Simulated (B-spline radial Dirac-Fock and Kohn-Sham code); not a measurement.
# Scattering functions of Cm⁵²⁺

System: Cm⁵²⁺, [Kr] 4d8.

Model: Dirac-Fock densities. Program: a radial atomic solver. f₀ is the Fourier transform of the spherical electron density, S the Waller-Hartree incoherent function, and s = sin θ/λ.

```
s (Å⁻¹)      f₀       S
      0  44.000   0.000
   0.05  43.964   0.030
    0.1  43.855   0.121
   0.15  43.675   0.272
    0.2  43.425   0.479
   0.25  43.106   0.742
    0.3  42.722   1.056
   0.35  42.275   1.418
    0.4  41.769   1.823
   0.45  41.208   2.269
    0.5  40.594   2.748
    0.6  39.232   3.793
    0.7  37.719   4.920
    0.8  36.096   6.095
    0.9  34.403   7.289
      1  32.677   8.480
    1.1  30.954   9.650
    1.2  29.265  10.790
    1.4  26.088  12.963
    1.6  23.289  14.991
    1.8  20.927  16.885
      2  18.992  18.653
    2.5  15.603  22.493
      3  13.334  25.495
    3.5  11.417  27.832
      4   9.664  29.739
      5   6.960  32.767
      6   5.477  35.065
```

f₀ starts at the number of electrons, 44, and has fallen to half at s ≈ 1.71 Å⁻¹. The sum of ⟨r²⟩ over the electrons is 1.973 bohr².

Values without a named source are computed, but for edge energies of neutral atoms, which are taken from tables.
